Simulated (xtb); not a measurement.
C6H14N, doublet, at a GFN2-xTB geometry. Base run: GFN2-xTB (xtb).

Here is a job for xtb.
```
$ xtb mol.xyz --gfn 2 --uhf 1 --json

# file mol.xyz
21

C      1.96947694     1.05432137     0.54530819
C      1.17697273    -0.25046949     0.30043044
C      2.04005268    -1.22158583    -0.51083150
N      0.01886274     0.06917436    -0.43041725
C     -1.20162817     0.16005189     0.26216668
C     -2.00560650     1.34790849    -0.27517439
C     -1.99417056    -1.14487901     0.01816032
H      2.19752535     1.52100643    -0.40856446
H      1.37713699     1.74408608     1.14180353
H      2.89349561     0.82819403     1.07115371
H      0.94677333    -0.69003066     1.29210351
H      1.51147537    -2.16124626    -0.64982481
H      2.97724953    -1.41420536     0.00556632
H      2.24630767    -0.79444006    -1.48770249
H     -1.06288572     0.26421772     1.35739326
H     -2.98598019     1.38218787     0.19365319
H     -2.12192655     1.25057648    -1.35047327
H     -1.48003014     2.27656372    -0.06770443
H     -1.44546084    -1.99464657     0.41723600
H     -2.13362200    -1.28665697    -1.04960668
H     -2.96268030    -1.08191145     0.50752885
```

The base run was repeated with changes; each row names its change, and settings that it needs were set with it.

```tsv
change	ΔE vs base (kJ/mol)	dipole (D)	G_solv (kcal/mol)	SCF cycles
base	0.00	1.36	-	9
etemp = 3000	-10.11	1.31	-	9
alpb = chcl3	-29.2	1.45	-7.28	9
etemp = 10000	-99.8	1.28	-	9
gbsa = water	-8.67	1.36	-2.20	10
acc = 1000	0.00	1.36	-	5
```

ALPB and GBSA are two models with their own fitted parameters for each solvent, which aren't always the measured dielectric constant.
